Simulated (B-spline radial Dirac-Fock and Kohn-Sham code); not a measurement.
# Energy-loss ionisation edge M2 of Pa

System: atomic protactinium, configuration [Rn] 5f2 6d1 7s2. Model: the first Born approximation with generalised oscillator strengths from a Dirac-Hartree-Slater potential (longitudinal and transverse terms; continuum final states only, so no white lines or fine structure). Program: a radial finite-basis atomic code. The edge is taken at 5001.0 eV (tabulated value).

Input file task.json (cfg lists n, l and occupation; rrms is the nuclear radius in fm):

```json
{"items": [{
  "Z": 91,
  "q": 0,
  "cfg": [[1, 0, 2], [2, 0, 2], [2, 1, 6], [3, 0, 2], [3, 1, 6], [3, 2, 10], [4, 0, 2], [4, 1, 6], [4, 2, 10], [4, 3, 14], [5, 0, 2], [5, 1, 6], [5, 2, 10], [5, 3, 2], [6, 0, 2], [6, 1, 6], [6, 2, 1], [7, 0, 2]],
  "A": 231,
  "rrms": 5.6995,
  "do": "eels",
  "beams": [[60, 20], [60, 100], [80, 50], [100, 5], [100, 50], [100, 100], [120, 5], [120, 50], [120, 100], [200, 10], [200, 50], [200, 100], [300, 5], [300, 100]],
  "edges": {"M2": 5001.0}
}]}
```

Run with: `python xray2_run.py task.json out`

Edge shape dσ/dE in barn per eV:

```csv
E − edge (eV),"120 kV, 5 mrad","120 kV, 100 mrad","200 kV, 100 mrad"
1,0.00111,0.0666,0.0614
3,0.00114,0.0723,0.0672
6,0.00119,0.0816,0.0765
10,0.00125,0.0913,0.0863
15,0.00127,0.0963,0.0914
20,0.00127,0.0971,0.0923
30,0.00124,0.0968,0.0922
40,0.00123,0.0966,0.0921
50,0.00122,0.0961,0.0916
65,0.00121,0.0949,0.0905
80,0.00119,0.0938,0.0895
100,0.00117,0.0926,0.0885
125,0.00115,0.0911,0.0871
150,0.00113,0.0897,0.0859
200,0.00108,0.0871,0.0836
250,0.00104,0.0845,0.0814
300,0.00100,0.0821,0.0793
```

For the first setting the maximum lies 15 eV above the edge. The intensity 300 eV above the edge is 79 % of the maximum.

Values without a named source are computed, but for edge energies of neutral atoms, which are taken from tables.
